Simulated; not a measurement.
Relaxation of Be2Cl4 (start arrangement: trans-bent). Method: PBE0-D3(BJ)/def2-TZVP, restricted.

Input:
```yaml
crystal:
  periodic: [false, false, false]
  atoms:
    - { symbol: Be, position_ang: [0.0, 0.0, -0.96] }
    - { symbol: Be, position_ang: [0.0, 0.0, 0.96] }
    - { symbol: Cl, position_ang: [-1.089, 1.5048, -1.653] }
    - { symbol: Cl, position_ang: [-1.089, -1.5048, -1.653] }
    - { symbol: Cl, position_ang: [1.089, 1.5048, 1.653] }
    - { symbol: Cl, position_ang: [1.089, -1.5048, 1.653] }
basis:
  gaussian: { orbitals: def2-TZVP }
hamiltonian:
  xc: pbe0
  dispersion: d3bj
magnetization:
  spin_polarized: false
relax:
  f_tol: 0.004
  max_steps: 150
  escape_saddle: false
```

Output:

```
[...]
reference -50879.85089484 eV, -1869.8000327839 hartree; 38, 38 occupied and 148, 148 virtual orbitals, 1354 factors
relax step   1: F+E_penalty+E_count = -50880.08107474 eV  Δ(F+E_penalty+E_count) = +0.000e0 eV  max|allowed force component| = 4.976e0 eV/Å  Δτ_max = 0.0000 Å  (33 SCF iters, accepted)
these checks for a lower state are left out or cut short: starts, cluster_reference, orbital_swaps, neighbouring_geometries, increment
integrals: 0.13 GiB planned
1354 factors; their error is unknown
mean field: 1.19 GiB planned
mean field -50881.72359207 eV, -1869.8688531377 hartree, gradient 1.4e-5 eV, S^2 0.000000; 0 other end points of the search recorded, 0 dependent functions left out
the calculation of the forces begins
reference -50881.72363141 eV, -1869.8688545833 hartree; 38, 38 occupied and 148, 148 virtual orbitals, 1354 factors
relax step   2: F+E_penalty+E_count = -50881.95785711 eV  Δ(F+E_penalty+E_count) = -1.877e0 eV  max|allowed force component| = 2.773e0 eV/Å  Δτ_max = 0.1949 Å  (35 SCF iters, accepted)
these checks for a lower state are left out or cut short: starts, cluster_reference, orbital_swaps, neighbouring_geometries, increment
integrals: 0.14 GiB planned
1354 factors; their error is unknown
mean field: 1.20 GiB planned
mean field evaluation 32: about -50883.0282 eV, gradient 1.4e-1 eV
mean field -50883.02824383 eV, -1869.9167982054 hartree, gradient 9.4e-6 eV, S^2 0.000000; 0 other end points of the search recorded, 0 dependent functions left out
the calculation of the forces begins
reference -50883.02828351 eV, -1869.9167996636 hartree; 38, 38 occupied and 148, 148 virtual orbitals, 1354 factors
relax step   3: F+E_penalty+E_count = -50883.26604105 eV  Δ(F+E_penalty+E_count) = -1.308e0 eV  max|allowed force component| = 1.043e0 eV/Å  Δτ_max = 0.1949 Å  (33 SCF iters, accepted)
these checks for a lower state are left out or cut short: starts, cluster_reference, orbital_swaps, neighbouring_geometries, increment
integrals: 0.13 GiB planned
1354 factors; their error is unknown
mean field: 1.19 GiB planned
mean field -50883.68060968 eV, -1869.9407722083 hartree, gradient 7.5e-5 eV, S^2 0.000000; 0 other end points of the search recorded, 0 dependent functions left out
the calculation of the forces begins
reference -50883.68064905 eV, -1869.9407736550 hartree; 38, 38 occupied and 148, 148 virtual orbitals, 1354 factors
relax step   4: F+E_penalty+E_count = -50883.91059685 eV  Δ(F+E_penalty+E_count) = -6.446e-1 eV  max|allowed force component| = 8.134e-1 eV/Å  Δτ_max = 0.1994 Å  (31 SCF iters, accepted)
these checks for a lower state are left out or cut short: starts, cluster_reference, orbital_swaps, neighbouring_geometries, increment
integrals: 0.13 GiB planned
1354 factors; their error is unknown
mean field: 1.18 GiB planned
mean field -50884.14193192 eV, -1869.9577254878 hartree, gradient 6.4e-5 eV, S^2 0.000000; 0 other end points of the search recorded, 0 dependent functions left out
the calculation of the forces begins
reference -50884.14197193 eV, -1869.9577269584 hartree; 38, 38 occupied and 148, 148 virtual orbitals, 1354 factors
relax step   5: F+E_penalty+E_count = -50884.36006320 eV  Δ(F+E_penalty+E_count) = -4.495e-1 eV  max|allowed force component| = 5.584e-1 eV/Å  Δτ_max = 0.2000 Å  (31 SCF iters, accepted)
these checks for a lower state are left out or cut short: starts, cluster_reference, orbital_swaps, neighbouring_geometries, increment
integrals: 0.13 GiB planned
1354 factors; their error is unknown
mean field: 1.17 GiB planned
mean field -50884.41498211 eV, -1869.9677598973 hartree, gradient 1.2e-5 eV, S^2 0.000000; 0 other end points of the search recorded, 0 dependent functions left out
the calculation of the forces begins
reference -50884.41502284 eV, -1869.9677613942 hartree; 38, 38 occupied and 148, 148 virtual orbitals, 1354 factors
relax step   6: F+E_penalty+E_count = -50884.61821264 eV  Δ(F+E_penalty+E_count) = -2.581e-1 eV  max|allowed force component| = 3.742e-1 eV/Å  Δτ_max = 0.2000 Å  (27 SCF iters, accepted)
these checks for a lower state are left out or cut short: starts, cluster_reference, orbital_swaps, neighbouring_geometries, increment
integrals: 0.13 GiB planned
1354 factors; their error is unknown
mean field: 1.03 GiB planned
mean field evaluation 64: about -50884.5511 eV, gradient 1.9e-4 eV
mean field -50884.55105185 eV, -1869.9727603680 hartree, gradient 1.5e-5 eV, S^2 0.000000; 0 other end points of the search recorded, 0 dependent functions left out
the calculation of the forces begins
reference -50884.55109271 eV, -1869.9727618694 hartree; 38, 38 occupied and 148, 148 virtual orbitals, 1354 factors
relax step   7: F+E_penalty+E_count = -50884.73878587 eV  Δ(F+E_penalty+E_count) = -1.206e-1 eV  max|allowed force component| = 1.370e-1 eV/Å  Δτ_max = 0.1981 Å  (28 SCF iters, accepted)
these checks for a lower state are left out or cut short: starts, cluster_reference, orbital_swaps, neighbouring_geometries, increment
integrals: 0.13 GiB planned
1354 factors; their error is unknown
mean field: 1.03 GiB planned
mean field -50884.59612674 eV, -1869.9744168396 hartree, gradient 6.1e-5 eV, S^2 0.000000; 0 other end points of the search recorded, 0 dependent functions left out
the calculation of the forces begins
reference -50884.59616763 eV, -1869.9744183424 hartree; 38, 38 occupied and 148, 148 virtual orbitals, 1354 factors
relax step   8: F+E_penalty+E_count = -50884.76727035 eV  Δ(F+E_penalty+E_count) = -2.848e-2 eV  max|allowed force component| = 1.039e-2 eV/Å  Δτ_max = 0.1774 Å  (25 SCF iters, accepted)
these checks for a lower state are left out or cut short: starts, cluster_reference, orbital_swaps, neighbouring_geometries, increment
integrals: 0.13 GiB planned
1354 factors; their error is unknown
mean field: 1.02 GiB planned
mean field -50884.60094682 eV, -1869.9745939744 hartree, gradient 4.1e-5 eV, S^2 0.000000; 0 other end points of the search recorded, 0 dependent functions left out
the calculation of the forces begins
reference -50884.60098778 eV, -1869.9745954797 hartree; 38, 38 occupied and 148, 148 virtual orbitals, 1354 factors
relax step   9: F+E_penalty+E_count = -50884.76825338 eV  Δ(F+E_penalty+E_count) = -9.830e-4 eV  max|allowed force component| = 2.761e-3 eV/Å  Δτ_max = 0.0363 Å  (27 SCF iters, accepted)
these checks for a lower state are left out or cut short: starts, cluster_reference, orbital_swaps, neighbouring_geometries, increment
integrals: 0.13 GiB planned
1354 factors; their error is unknown
mean field: 1.02 GiB planned
mean field -50884.60305284 eV, -1869.9746713690 hartree, gradient 8.0e-5 eV, S^2 0.000000; 0 other end points of the search recorded, 0 dependent functions left out
the calculation of the forces begins
reference -50884.60309383 eV, -1869.9746728755 hartree; 38, 38 occupied and 148, 148 virtual orbitals, 1354 factors
relax step  10: F+E_penalty+E_count = -50884.76840545 eV  Δ(F+E_penalty+E_count) = -1.521e-4 eV  max|allowed force component| = 2.903e-3 eV/Å  Δτ_max = 0.0186 Å  (21 SCF iters, accepted)
these checks for a lower state are left out or cut short: starts, cluster_reference, orbital_swaps, neighbouring_geometries, increment
integrals: 0.13 GiB planned
1354 factors; their error is unknown
mean field: 1.02 GiB planned
mean field -50884.60350957 eV, -1869.9746881535 hartree, gradient 2.1e-5 eV, S^2 0.000000; 0 other end points of the search recorded, 0 dependent functions left out
the calculation of the forces begins
reference -50884.60355057 eV, -1869.9746896602 hartree; 38, 38 occupied and 148, 148 virtual orbitals, 1354 factors
relax step  11: F+E_penalty+E_count = -50884.76841284 eV  Δ(F+E_penalty+E_count) = -7.396e-6 eV  max|allowed force component| = 9.187e-4 eV/Å  Δτ_max = 0.0044 Å  (20 SCF iters, accepted)
integrals: 0.13 GiB planned
1354 factors; their error is unknown
mean field: 1.02 GiB planned
mean field evaluation 96: about -50884.4495 eV, gradient 8.0e-2 eV
mean field -50884.60350957 eV, -1869.9746881535 hartree, gradient 2.1e-5 eV, S^2 0.000000; 1 other end points of the search recorded, 0 dependent functions left out
the calculation of the forces begins
reference -50884.60355057 eV, -1869.9746896602 hartree; 38, 38 occupied and 148, 148 virtual orbitals, 1354 factors
Total energy: -50884.76845384 eV, -1869.9807497439 hartree
Atom 0 at    -0.889963     0.000000    -1.908583 Å, force    -0.000173     0.000000    -0.000919 eV/Å
Atom 1 at     0.889963    -0.000000     1.908583 Å, force     0.000173     0.000000     0.000919 eV/Å
Atom 2 at    -0.876851     1.799027    -1.880819 Å, force     0.000046    -0.000776     0.000377 eV/Å
Atom 3 at    -0.876851    -1.799027    -1.880819 Å, force     0.000046     0.000776     0.000377 eV/Å
Atom 4 at     0.876851     1.799027     1.880819 Å, force    -0.000046    -0.000776    -0.000377 eV/Å
Atom 5 at     0.876851    -1.799027     1.880819 Å, force    -0.000046     0.000776    -0.000377 eV/Å
Dipole moment:    -0.000000    -0.000000    -0.000000 e Å
```

Vibrations at the relaxed geometry, end of the output:

```
Total energy: -50884.76845390 eV, -1869.9807497459 hartree
Atom 0 at    -0.889963     0.000000    -1.908583 Å, force    -0.000172     0.000000    -0.000919 eV/Å
Atom 1 at     0.889963     0.000000     1.908583 Å, force     0.000172     0.000000     0.000919 eV/Å
Atom 2 at    -0.876851     1.799027    -1.880819 Å, force     0.000046    -0.000776     0.000378 eV/Å
Atom 3 at    -0.876851    -1.799027    -1.880819 Å, force     0.000046     0.000776     0.000378 eV/Å
Atom 4 at     0.876851     1.799027     1.880819 Å, force    -0.000046    -0.000776    -0.000378 eV/Å
Atom 5 at     0.876851    -1.799027     1.880819 Å, force    -0.000046     0.000776    -0.000378 eV/Å
Dipole moment:     0.000000    -0.000000     0.000000 e Å
Vibrations: -30.72 -11.50 27.50 31.22 218.79 228.08 242.27 255.59 397.69 398.51 1131.89 1149.41 cm⁻¹, zero-point energy 0.252987 eV
```

Outcome: it ends as separated BeCl2 + BeCl2 (closest contact Cl3···Cl5 4.2 Å), SMILES [Cl][Be][Cl].[Cl][Be][Cl]; probably a shallow saddle point (31i cm⁻¹, 12i cm⁻¹; another run reaches a lower structure with the same bonds). Distances between the pieces and their soft modes are only loosely converged. Another start of this set ends 27.7 kcal/mol lower at this level (planar, 6 bonds (2 Be with 3 neighbours, 2 Cl with 1 neighbour, 2 Cl with 2 neighbours); D2h). Bonds are judged by distance (1.2 times the sum of covalent radii, 1.32 for bridging hydrogen, 1.5 where pieces are held stiffly; atoms across a flat four-ring of two O, N, S or halogen bridges, and doubly bridged s-block atoms, are not joined). Atom labels in these lines count from 1, the log counts from 0.
